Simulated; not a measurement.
Cost and result up the ladder for the cluster Nb₃C₃ (6 atoms). Charge 0, multiplicity 2. Geometry: PBE0-D4/def2-SVP.

```xyz
6

Nb   -0.6808   -1.0169   -0.7570
Nb    1.2582    0.3934   -1.1762
Nb    1.1249   -1.0444    0.8749
C    -0.6461   -0.2919    1.3603
C    -0.5495    0.7456    0.4868
C    -0.5067    1.2142   -0.7889
```

The program on 4 threads of Arm Neoverse V2 on a shared host. Times are rough, and most runs start from the orbitals of an earlier one. ωB97X-V/def2-TZVP serves as the yardstick here, not as an exact answer. Differences are given only for rows in sets of like size (and for xTB, whose basis is part of the method), since another set adds its own error. Binding counts from free atoms at the same level (Nb sextet, C triplet; other spins of the atoms weren't run), without zero-point energy or a counterpoise term.

In the def2 sets Nb takes a core potential; there is no spin–orbit coupling. No other spin state of charge 0 was run. The structure comes from a short search, and lower isomers may exist.

Run but left out: HF/STO-3G, MP2/def2-TZVP, CCSD(T)/def2-SVP (⟨S²⟩ 3.20 to 4.10, where a pure state has 0.75).

```tsv
level	functions	wall time	binding energy per atom (eV)	difference from ωB97X-V/def2-TZVP (eV)
LDA (SPW92)/def2-TZVP	213	3.5 s	6.24	1.56
PBE-D4/def2-SVP	135	4.1 s	5.39	–
PBE0-D4/def2-SVP	135	6 s	4.82	–
PBE-D4/def2-TZVP (with forces)	213	8 s	5.35	0.67
PBE0-D4/def2-TZVP	213	13 s	4.80	0.12
r2SCAN-D4/def2-TZVP	213	19 s	4.83	0.15
B97M-V/def2-TZVP	213	33 s	4.76	0.07
ωB97X-V/def2-TZVP	213	91 s	4.68	0.00
```
